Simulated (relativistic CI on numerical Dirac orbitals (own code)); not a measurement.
Method of calculation: Dirac-Coulomb-Breit CI, KLI orbitals optimised for each configuration, model QED (radiative potential, 1s self-energy scaled to tabulated hydrogen-like ionisation energies), unscaled Slater integrals (own radial code, finite nucleus).

The strongest absorption lines from the ground level of an ion, among the configurations computed and to levels below about 620 eV (vacuum wavelength in Å, gf): 22.353 (4.5), 22.495 (3.4), 22.498 (1.2), 22.591 (5.6), 22.606 (1.2), 22.872 (1.1), 22.970 (6.7), 29.956 (0.96).

(1) Which ion is it?
A. Mt67+
B. Mt65+
C. Mt69+
D. Mc73+

## Answers

(1) A. Mt67+ has 42 electrons and the ground level 4s2.4p6.4d6 3F_4; the strongest line goes to 4s2.4p6.4d5.4f 3G°_5. The pattern of lines fixes the number of electrons, and along that sequence the line energies rise steadily with the charge (about as its square where n changes within one kind of shell, about linearly where n is kept but much faster in heavy ions where fine structure, which grows about as Z⁴, sets the gap, and irregularly where shells cross), which fixes Z. Configurations outside the model, such as inner-shell arrays, can give stronger lines. At this charge energies of transitions that change n are usually good to better than 1 %, and those within a shell (Δn = 0) to a few per cent.

LS names give the leading component of a level, which can be under half, so a name can repeat, a term be missing and a line seem to break the LS rules.

The run behind this took 2.8 s (wall time) on one thread (processor not recorded).
